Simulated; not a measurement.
The curium ion Cm+, configuration [Rn] 5f7 7s2 (the NIST ground configuration).

Calculated with a radial shooting solver on a logarithmic mesh with Libxc functionals: scalar-relativistic Kohn-Sham, r2SCAN, spin-polarised, spherical densities, finite nucleus; open shells are filled with parallel spins first (spin-orbit coupling, left out, can overturn this in heavy ions); meta-GGA in the generalised Kohn-Sham scheme; Fermi nuclear charge, rms radius 5.8153 fm.

Energy parts (eV):
| part | energy |
|---|---|
| total | -849078.47 |
| kinetic | 1016104.67 |
| electron-nucleus | -2164384.55 |
| Hartree | 313081.81 |
| exchange-correlation | -13880.40 |

Orbitals (lengths in bohr, moments of r in powers of bohr; <r^-3> diverges for s and p1/2; r(max) is where P^2 peaks):
orbital  occ.  eigenvalue (eV)      <r>      <r^2>    r(max)  <r^-3>
1s up       1        -128850.7  0.01280  0.0002317  0.007508       -
1s down     1        -128850.7  0.01280  0.0002317  0.007508       -
2s up       1        -24540.44  0.05370   0.003440   0.04517       -
2s down     1        -24540.45  0.05370   0.003440   0.04517       -
2p up       3        -20080.05  0.05065   0.003149   0.03908   57080
2p down     3        -20080.05  0.05065   0.003149   0.03908   57080
3s up       1        -6305.694   0.1386    0.02202    0.1282       -
3s down     1        -6304.493   0.1386    0.02202    0.1281       -
3p up       3        -5076.003   0.1438    0.02403    0.1320   14110
3p down     3        -5074.740   0.1438    0.02403    0.1320   14110
3d up       5        -4073.357   0.1312    0.02011    0.1083    1501
3d down     5        -4072.398   0.1312    0.02011    0.1082    1501
4s up       1        -1663.714   0.2987     0.1006    0.2848       -
4s down     1        -1663.159   0.2988     0.1007    0.2849       -
4p up       3        -1261.309   0.3233     0.1186    0.3062    3797
4p down     3        -1260.961   0.3234     0.1187    0.3063    3793
4d up       5        -877.9427   0.3349     0.1289    0.3090   372.0
4d down     5        -877.5016   0.3349     0.1289    0.3090   371.6
4f up       7        -481.4202   0.3276     0.1251    0.2667   84.44
4f down     7        -480.4394   0.3276     0.1250    0.2669   84.39
5s up       1        -387.2634   0.6166     0.4247    0.5874       -
5s down     1        -383.8966   0.6139     0.4210    0.5856       -
5p up       3        -261.4172   0.6951     0.5418    0.6540   922.9
5p down     3        -256.6984   0.6916     0.5366    0.6513   939.6
5d up       5        -133.3447   0.8069     0.7387    0.7327   75.57
5d down     5        -127.5557   0.8036     0.7340    0.7292   77.03
5f up       7         -16.6335    1.195      1.735    0.9158   8.769
5f down     0         -11.0934    1.266      2.011    0.9167   8.294
6s up       1         -66.8778    1.341      2.007     1.234       -
6s down     1         -62.1916    1.367      2.089     1.244       -
6p up       3         -35.7791    1.653      3.073     1.474   154.9
6p down     3         -32.6510    1.702      3.264     1.496   140.9
7s up       1         -10.7811    3.458      13.35     3.074       -
7s down     1         -10.1805    3.614      14.59     3.207       -

The highest occupied level is 7s down at -10.181 eV. The configuration is held as typed, so some empty levels lie below it. Spin moment in Bohr magnetons: 7. The spin density at the nucleus is 16.4 e/bohr^3 (1s 0.2, 2s -1.8, 3s -37.8, 4s 48.7, 5s -153.2, 6s 132.5, 7s 27.8). The density falls to 0.001 e/bohr^3 at r = 4.85 bohr. The electron density at the nucleus is 9.647e+06 e/bohr^3 (large components only).

The calculation behind this took 0.27 s (wall time) on one thread (processor not recorded).
